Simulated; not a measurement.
All-electron atom: the francium ion Fr83+ in [He] 2s2. Method: non-relativistic Kohn-Sham, exchange-only PBE, spin-polarised, spherical densities, point nucleus; relativity is left out, which matters for an element this heavy; computed with a radial shooting solver on a logarithmic mesh with Libxc functionals.

Normalised radial functions P(r) = r R(r), r in bohr:

```
   r/bohr * 1s, o 2s (the largest magnitude, 6.79, reaches the edge; | marks zero, & curves that meet)
 0.001029                             | o   *
 0.001362                             |  o    *
 0.001816                             |  o      *
 0.002422                             |   o        *
  0.00323                             |    o          *
 0.004274                             |     o            *
 0.005701                             |      o              *
 0.007604                             |       o                *
  0.01014                             |       o                  *
  0.01342                             |      o                   *
   0.0179                             |   o                   *
  0.02387                            o|                  *
  0.03184                      o      |            *
  0.04212                 o           |      *
  0.05618             o               |  *
  0.07494              o              |*
  0.09995                   o         *
   0.1322                        o    *
   0.1764                            o*
   0.2352                             &
```

1s: eigenvalue -100001 eV, 0 radial nodes, <r> = 0.0173 bohr, 90 % of the charge inside 0.0308 bohr. 2s: eigenvalue -24331 eV, 1 radial node at r = 0.0232 bohr, <r> = 0.0702 bohr, 90 % of the charge inside 0.107 bohr.

Cost: the run behind this needed 0.07 s of wall time on one thread (processor not recorded).
